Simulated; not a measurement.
`I[CH2][Al]1[CH2][CH2]1` + `O=CO` → `O=COCI` + `[CH2]1[CH2][AlH]1`  (substitution at a C–Al bond)

Isolated molecules relaxed with PBE0-D4/def2-TZVP; ΔE leaves out vibrations. CCSD(T)/CBS adds triple-zeta CCSD(T) − MP2 to the extrapolated MP2 energy (def2 sets, frozen cores). This one scheme is used for every species. def2 core potentials past Kr. For I outer-core shells are correlated without core-valence functions, which leaves a few kJ/mol of doubt a bond. Each species was taken in one conformer, which may not be the lowest. Close contacts that the SMILES don't draw, and that count in the energies: Al···I 2.87 Å in `I[CH2][Al]1[CH2][CH2]1`.

```json
{"species": "`I[CH2][Al]1[CH2][CH2]1`", "CCSD(T)/CBS(def2) energy (Eh)": "-657.17332"}
{"species": "`O=CO`", "CCSD(T)/CBS(def2) energy (Eh)": "-189.60296"}
{"species": "`O=COCI`", "CCSD(T)/CBS(def2) energy (Eh)": "-525.68304"}
{"species": "`[CH2]1[CH2][AlH]1`", "CCSD(T)/CBS(def2) energy (Eh)": "-321.05314"}
```

(1) Work out ΔE.

Largest T1 diagnostic among the species: 0.016.

Answers

(1) ΔE = (-525.68304) + (-321.05314) − (-657.17332) − (-189.60296) = 0.04010 Eh = +105.3 kJ/mol.

In def2-TZVPP, CCSD(T) changes the Hartree–Fock value by +13.7 kJ/mol (the triples alone add +1.9 kJ/mol) and MP2 changes it by +19.9 kJ/mol.

Wall times of runs on species here (5 to 11 atoms): PBE0-D4/def2-TZVPP single point (4 runs), 1.6 to 3.4 s each; PBE0-D4/def2-TZVP vibrational analysis (3 runs), 51 to 82 s each. They ran on 2 to 4 threads of various AMD EPYC and Arm Neoverse processors (where recorded). Some hosts were shared with other jobs. The program was a development build.
